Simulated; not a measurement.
One composition, many first guesses: C3H9OSi, drawn as C[Si](C)(C)[O]. Multiplicity 2 throughout.

Atoms are numbered as in this geometry, which each start damages in one way:

```xyz
14

C     -0.4733     1.5763    -0.5102
Si     0.1304     0.1557     0.7022
C      1.6585    -0.5120    -0.2936
C     -1.2571    -1.1661     0.3975
O      0.3822     0.5987     2.1425
H     -0.5559     1.2152    -1.5273
H     -1.4331     1.9227    -0.1472
H      0.2493     2.3787    -0.4495
H      2.2030    -1.1804     0.3637
H      1.3539    -1.0457    -1.1873
H      2.3035     0.3164    -0.5647
H     -1.6786    -1.0965    -0.5999
H     -2.0386    -1.0036     1.1304
H     -0.8441    -2.1594     0.5432
```
Charge 0, spin multiplicity 2.

A. bond C3-H9 stretched by 0.9 A
B. all coordinates scaled by 1.25
C. bond C3-H10 stretched by 1.4 A
D. positions of C1 and O5 exchanged
E. positions of C3 and O5 exchanged
F. all coordinates scaled by 0.88

Say which proposals end with the intended bond graph after optimisation with B3LYP (VWN5)/def2-TZVP, unrestricted as run.

A, B, C, F. The others end as: D → complex of C3H7Si + H2O (closest contact C···H 2.4 Å); E → complex of C3H7Si + H2O (closest contact C···H 2.4 Å).

```tsv
	first stationary point	ΔE (kcal/mol)
A	minimum	0.0
B	minimum	0.0
C	minimum	0.0
D	minimum of the loosely bound pieces	64.5
E	minimum of the loosely bound pieces	64.5
F	minimum	0.0
```

ΔE is the electronic energy of the final structure above the lowest one found. Bonds are judged by distance (1.2 times the sum of covalent radii, 1.32 for bridging hydrogen, 1.5 where pieces are held stiffly; atoms across a flat four-ring of two O, N, S or halogen bridges, and doubly bridged s-block atoms, are not joined). An optimiser finds the nearest stationary point, so a lower structure may exist.
D, E: Which piece holds the spin is not read from the run.
D, E: Distances between the pieces and their soft modes are only loosely converged.
